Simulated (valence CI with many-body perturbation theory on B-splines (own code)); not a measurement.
Valence orbitals of Es²⁶⁺

Level of theory: configuration interaction combined with many-body perturbation theory (CI+MBPT): five valence electrons over a frozen Dirac-Fock core [Xe] 4f14, a basis of 7 s, 7 p, 8 d, 6 f, 4 g, 1 h functions for each j, with the one-electron correlation potential Σ1 (screened to all orders), the two-electron term Σ2, the three-electron term Σ3, Breit, model QED; selected single and double excitations, second order for the rest, scaled by the run's own slope (own B-spline code, finite nucleus).

No measured spectrum was set against this ion. As an estimate, large intervals hold to a few tenths of a per cent, small ones and those within an open d or f shell to about a per cent. Among the levels kept, up to 460 cm⁻¹ of a level comes from second order outside the variational space, and about a tenth of that is noise between levels of different J, which matters for small intervals. Excitations out of the core, of the other parity, are not computed and may begin above about 94.8 eV (a cautious bound); beyond it only levels of the ground parity were kept, without lifetimes.

These are the spectroscopic orbitals of the CI (the correlating ones are not listed), shaped by the core and the other valence electrons. h is the expectation value of the core's Dirac-Fock operator, without the valence repulsion; Σ1 is computed up to l = 3 at one energy for each symmetry, that of its lowest orbital but kept below the first core excitation, so for empty shells it is not the orbital's own correlation shift; Breit and QED include the response of the core.

```tsv
Orbital	h (hartree)	Σ1 (cm⁻¹)	Breit (cm⁻¹)	QED (cm⁻¹)	⟨r⟩ (bohr)
6s1/2	-25.337	-14557	3688	3056	0.9825
7s1/2	-16.578	-5646	1946	1611	1.505
8s1/2	-11.728	-2937	1130	950	2.139
6p1/2	-23.894	-13628	5535	354	1.017
7p1/2	-15.795	-5637	3003	195	1.554
8p1/2	-11.253	-3006	1753	118	2.205
6p3/2	-22.192	-9847	2459	466	1.103
7p3/2	-14.883	-4422	1393	266	1.654
8p3/2	-10.703	-2445	990	163	2.322
5d3/2	-32.848	-19601	4759	-657	0.6646
6d3/2	-19.938	-8657	2081	-209	1.162
7d3/2	-13.618	-4283	1148	-111	1.754
5d5/2	-32.15	-18040	2677	-323	0.6819
6d5/2	-19.617	-8536	1258	-78.0	1.183
7d5/2	-13.439	-4260	724	-39.6	1.779
5f5/2	-26.275	-32851	660	-524	0.7420
6f5/2	-16.896	-9390	422	-205	1.294
5f7/2	-26.107	-28679	-213	-404	0.7492
6f7/2	-16.809	-8896	17.9	-153	1.302
5g7/2	-20.695		-460	-229	0.8325
5g9/2	-20.681		-727	-206	0.8342
```

Among the shells of the start configuration 5d5, Σ1 is largest in size for 5d3/2, where it is 0.27 % of h.

Lowest root of each symmetry, sizes in configuration state functions:

```
   J  Parity  Roots  Reference  Variational  Second order  Change by selected CI (cm⁻¹)  Change by second order (cm⁻¹)
 1/2    even      9        134        31996        742099                         -6963                            -34
 3/2    even     14        241        30785       1341878                         -6452                           -140
 5/2    even     17        308        30612       1972260                         -6570                           -180
 7/2    even     14        320        29289       1943981                         -6090                           -285
 9/2    even     10        295        29656       1925524                         -6312                           -299
11/2    even      6        236        29699       1712356                         -6279                           -169
13/2    even      3        171        30165       1110522                         -6075                            -74
 1/2     odd     16         48        31995        779173                        -13330                           -144
 3/2     odd     26         83        31332       1526252                        -11896                           -344
 5/2     odd     32        100        29749       2067297                        -13565                           -474
 7/2     odd     33         99        28864       2425277                        -13217                           -595
 9/2     odd     31         80        28476       2330769                        -12701                           -790
11/2     odd     24         57        27965       2226680                        -12550                           -751
13/2     odd     16         34        28576       1889325                        -12740                           -624
15/2     odd      9         17        29169       1285836                        -13115                           -278
17/2     odd      4          6        29967        732643                        -12736                           -128
19/2     odd      2          2        25726        459647                        -12845                            -22
```

Run time: the run behind this took 39 min (wall time) on one thread of Arm Neoverse N1. The host was shared with other jobs.
